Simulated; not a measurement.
ZnMe(iPr) (C₄H₁₀Zn), relaxed as a singlet with RKS PBE-D4/def2-SVP, starting from the GFN2-xTB geometry. Force threshold 0.02 eV/Å.

Another isomer (singlet) lies 0.11 eV lower at PBE0-D4/def2-TZVP; other spin states weren't run for this one.

Start:

Cartesian coordinates in Å:
```
C -1.1741 -2.4657 -1.4234
C -0.1028 0.7824 0.8044
C 0.0748 1.8658 -0.2604
C 1.2585 0.4059 1.3905
Zn -0.9123 -0.8845 -0.1222
H -1.1652 -3.4255 -0.9146
H -0.3665 -2.4758 -2.1522
H -2.1077 -2.4016 -1.9735
H -0.7048 1.2073 1.6123
H -0.8876 2.2059 -0.6414
H 0.6672 1.5016 -1.1012
H 0.5955 2.7318 0.1580
H 1.7608 1.2921 1.7881
H 1.1530 -0.3114 2.2037
H 1.9114 -0.0284 0.6319
```

| step | energy (eV) | largest force component (eV/Å) | SCF passes |
| --- | --- | --- | --- |
| 1 | -52706.9766 | 1.528 | 19 |
| 2 | -52707.2045 | 0.720 | 19 |
| 3 | -52707.2526 | 0.230 | 19 |
| 4 | -52707.2649 | 0.120 | 20 |
| 5 | -52707.2697 | 0.027 | 20 |
| 6 | -52707.2703 | 0.006 | 21 |
| 7 | -52707.2705 | 0.005 | 21 |

Force components are those of the run's own axes.

End:

```
atom   x (Å)   y (Å)   z (Å)
  C1  -1.229  -2.465  -1.365
  C2  -0.018   0.687   0.638
  C3   0.101   1.923  -0.265
  C4   1.288   0.412   1.396
 Zn5  -0.625  -0.898  -0.369
  H6  -1.275  -3.364  -0.714
  H7  -0.544  -2.697  -2.207
  H8  -2.242  -2.308  -1.790
  H9  -0.818   0.885   1.390
 H10  -0.854   2.174  -0.774
 H11   0.867   1.786  -1.059
 H12   0.408   2.826   0.314
 H13   1.609   1.298   1.995
 H14   1.201  -0.440   2.103
 H15   2.129   0.180   0.707
```

By distances, no bond broke or formed. The bond that changes most is C1–Zn5, from 2.06 to 1.95 Å (atoms count from 1).

The force fell under the threshold at step 6, but the optimiser went on. No frequencies were taken in this run, so the end may be a saddle point.

Hardware: 4 threads of AMD EPYC 7B13 on a shared host. Wall time 7 s.
